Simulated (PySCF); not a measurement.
Compound: C2H8SSi.
Structure used (PBE0-D3(BJ)/def2-SVP), in Å, numbered top down from 1:
```xyz
12
C2H8SSi angstrom
C      2.3866    0.2747    0.3527
S      0.8703   -0.0881    1.2593
C     -0.3333   -0.0274   -0.0852
Si    -2.0776   -0.3984    0.5460
H      2.3454    1.2693   -0.1171
H      2.5877   -0.4883   -0.4148
H      3.2082    0.2642    1.0829
H     -0.0803   -0.7678   -0.8642
H     -0.3361    0.9703   -0.5583
H     -2.4834    0.6082    1.5710
H     -2.1297   -1.7630    1.1491
H     -3.0257   -0.3341   -0.6081
```

Computed, not measured: PBE0-D3(BJ)/def2-SVP geometry optimisation, gas phase in PySCF.

Take the most abundant isotopes and a rigid rotor. The values belong to one conformer with, in the numbering `[CH3:1][S:2][CH2:3][SiH3:4]`, C1–S2–C3–Si4 179°.

(1) Give the principal moments of inertia and the rotational constants in cm⁻¹.

(2) Classify the top.

(3) What does the inertial defect say?

(4) Predict some low-J microwave lines.

(5) Estimate the classical rotational partition function at 200 K, 298.15 K and 500 K.

Answers

(1) Ia = 34.00, Ib = 268.80, Ic = 290.36 u·Å²; 505379 MHz·u·Å²/I gives 14866, 1880 and 1741 MHz, that is A = 0.49587, B = 0.06271, C = 0.05806 cm⁻¹.

(2) A near-prolate asymmetric top; Ray's κ = -0.979.

(3) Not planar: Δ = Ic − Ia − Ib = -12.44 u·Å². For a rigid frame Δ = −2 Σ m c², so Σ m c² = 6.22 u·Å² lies off the ab plane, practically all of it from hydrogen. The atom farthest from that plane is 1.23 Å away.

(4) The dipole components are |μa| = 0.70 D, |μb| = 1.69 D, |μc| = 0.00 D; the mirror of this Cs structure is the ab plane, so μc vanishes by symmetry and there are no c-type lines. The squared components, which scale the intensities, stand as 0.17 : 1.00 (a : b). Some lines, for components of 0.1 D or more:

| type | branch | J(Ka,Kc) | MHz | lower level (cm⁻¹) |
| --- | --- | --- | --- | --- |
| a | Q | 3(1,2) ← 3(1,3) | 837 | 1.146 |
| a | R | 3(1,2) ← 2(1,1) | 11071 | 0.805 |
| a | R | 4(2,2) ← 3(2,1) | 14493 | 2.467 |
| a | R | 5(4,1) ← 4(4,0) | 18106 | 8.175 |
| b | Q | 2(2,1) ← 2(1,2) | 39376 | 0.791 |
| b | Q | 3(2,2) ← 3(1,3) | 39586 | 1.146 |
| b | Q | 5(3,2) ← 5(2,3) | 65248 | 3.555 |
| b | R | 5(3,2) ← 4(2,3) | 83388 | 2.950 |
| b | R | 4(4,1) ← 3(3,0) | 105871 | 4.644 |
| b | R | 5(4,1) ← 4(3,2) | 109492 | 5.127 |

(5) Point group Cs, symmetry number σ = 1; q = (√π/σ)·√((kT/h)³/(ABC)), k/h = 20836.6 MHz/K: 68400 at 200 K, 124000 at 298.15 K, 270000 at 500 K.

Not checked by PBE0-D3(BJ)/def2-SVP frequencies. No vibrational averaging or centrifugal distortion is included, and the geometry carries the error of its method. A rigid rotor knows nothing of internal rotation, which can split or shift real lines.

Time: 10 s; peak memory 0.54 GiB. Hardware: an Arm Neoverse V1 with one thread, shared host with 32 logical CPUs at a one-minute load of 11. This is the geometry optimisation.
